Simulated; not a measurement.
```yaml
crystal:
  periodic: [false, false, false]
  atoms:
    - {symbol: Ag, position_ang: [1.304340, 0.242023, 0.499571]}
    - {symbol: O, position_ang: [-0.327705, 1.739214, 0.148240]}
    - {symbol: Ag, position_ang: [-1.398058, -0.216635, -0.089226]}
    - {symbol: O, position_ang: [0.184665, -1.700455, 0.478096]}
    - {symbol: H, position_ang: [-0.207505, 2.155806, -0.728160]}
    - {symbol: H, position_ang: [0.444274, -2.219963, -0.308532]}
basis:
  gaussian: {orbitals: def2-mTZVP, final_grid: {core_spheres: 1, valence_spheres: 1, degree: 5}}
hamiltonian: {xc: {name: r2SCAN}}
output: {forces: true}
```

```sh
$ dft run in.yaml --threads 4 --pin off --events-out ev --progress --plain --max-ram 3916MiB
```

Output, abridged:

```
Functional definition: r2SCAN
1098 factors; their error is unknown
mean field evaluation 1: about -12113.3719 eV, gradient 9.4e1 eV
mean field evaluation 2: about -11927.8650 eV, gradient 2.5e2 eV
mean field evaluation 4: about -12127.1566 eV, gradient 3.3e1 eV
mean field evaluation 8: about -12068.6723 eV, gradient 2.0e2 eV
mean field evaluation 16: about -12078.4442 eV, gradient 5.7e-2 eV
mean field -12078.44420315 eV, -443.8746374022 hartree, gradient 5.2e-5 eV, S^2 0.000000; 0 other end points of the search recorded, 0 dependent functions left out
reference -12078.44423536 eV, -443.8746385860 hartree; 28, 28 occupied and 92, 92 virtual orbitals, 1098 factors
Total energy: -12078.44423536 eV, -443.8746385860 hartree
Atom 0 at     1.304340     0.242023     0.499571 Å, force    -9.221511    -1.414997    -0.407126 eV/Å
Atom 1 at    -0.327705     1.739214     0.148240 Å, force     3.360222    -8.847936    -8.530361 eV/Å
Atom 2 at    -1.398058    -0.216635    -0.089226 Å, force     8.524539     1.603508     3.458962 eV/Å
Atom 3 at     0.184665    -1.700455     0.478096 Å, force     0.898336     7.694264   -10.116203 eV/Å
Atom 4 at    -0.207505     2.155806    -0.728160 Å, force    -0.866368    -5.664290     8.386568 eV/Å
Atom 5 at     0.444274    -2.219963    -0.308532 Å, force    -2.695219     6.629451     7.208160 eV/Å
Dipole moment:     0.121225    -0.032851    -0.530811 e Å
```

In this input the integration grid is far too coarse. The run converged. The result belongs to that input, not to the species as meant.

In the def2 sets Ag takes a core potential; there is no spin–orbit coupling.

Cost: the calculation behind this (6 atoms in its input) took 1.4 s on 4 threads of Arm Neoverse V1. The host was shared, and the program was a development build.
